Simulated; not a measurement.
Reactions of C$_{2}$H$_{7}$FInN, SMILES `C[NH][In]([CH3])[F]`.

Gas-phase electronic energies from the program, PBE0-D4/def2-TZVP geometries. CCSD(T)/CBS adds triple-zeta CCSD(T) − MP2 to the extrapolated MP2 energy (def2 sets, frozen cores). DFT in def2-TZVPP. Elements past krypton have def2 core potentials. For As, Ge, In, Mo, Se outer-core shells are correlated without core-valence functions, which leaves a few kJ/mol of doubt a bond. Scalar relativity is left out up to krypton. One conformer a species, not always the lowest.

```csv
reaction,CCSD/CBS(def2) (kcal/mol),MP2/CBS(def2) (kcal/mol),ωB97X-V (kcal/mol),r2SCAN-D4 (kcal/mol),CCSD(T)/CBS(def2) (kcal/mol)
`C[NH][In]([CH3])[F]` + `O[AsH]O` → `[CH3][In]([OH])[F]` + `CN[AsH]O`,-3.8,-4.4,-3.8,-4.0,-4.0
`C[NH][In]([CH3])[F]` + `[OH][Mo]([OH])([Cl])([Cl])([Cl])[Cl]` → `C[NH][In]([CH3])[Cl]` + `[OH][Mo]([OH])([F])([Cl])([Cl])[Cl]`,-15.6,-9.1,-19.4,-18.6,-14.1
`C[NH][In]([CH3])[F]` + `C#C[SeH]` → `[CH3][In]([F])[SeH]` + `C#CNC`,-24.1,-23.0,-25.7,-27.6,-23.3
`C[NH][In]([CH3])[F]` + `OBS[SiH3]` → `C[NH][InH][CH3]` + `OB(F)S[SiH3]`,-15.5,-14.1,-16.2,-16.3,-14.9
`C[NH][In]([CH3])[F]` + `B[NH][GeH3]` → `B[N](C)[GeH3]` + `C[NH][InH][F]`,14.5,15.7,12.8,13.4,14.4
`C[NH][In]([CH3])[F]` + `OB([SiH3])Cl` → `COB([SiH3])Cl` + `C[NH][InH][F]`,19.2,21.5,16.7,17.6,19.3
```

Largest T1 diagnostic: 0.027, for `[OH][Mo]([OH])([Cl])([Cl])([Cl])[Cl]`, so its coupled-cluster energy is less sure.

Wall-clock times of runs on species here: PBE0-D4/def2-TZVP vibrational analysis (13 runs), 39 s to 3.2 min each. They ran on 2 to 4 threads of various AMD EPYC, Arm Neoverse and Intel Xeon processors (where recorded), plus one NVIDIA H100 GPU for 3 of the runs. Some shared hosts and GPUs; development build.
